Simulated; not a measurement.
Values are calculated unless marked as measured or tabulated.
The radon ion Rn3+, configuration [Hg] 6p3 (the NIST ground configuration). Code: a radial shooting solver on a logarithmic mesh with Libxc functionals. Model: non-relativistic Kohn-Sham, BLYP, spin-polarised, spherical densities, point nucleus; open shells are filled with parallel spins first (spin-orbit coupling, left out, can overturn this in heavy ions); relativity is left out, which matters for an element this heavy.

X-ray form factor f0, the Fourier transform of the density (f0(0) = 83):

sin(theta)/lambda (1/angstrom),f0 (electrons)
0.05,82.072
0.1,79.525
0.15,75.936
0.2,71.920
0.25,67.904
0.3,64.091
0.4,57.200
0.5,51.183
0.6,45.999
0.8,37.898
1,31.786
1.25,25.613
1.5,20.842
2,15.300

Run time: the calculation behind this took 0.27 s of wall time on one thread (processor not recorded).
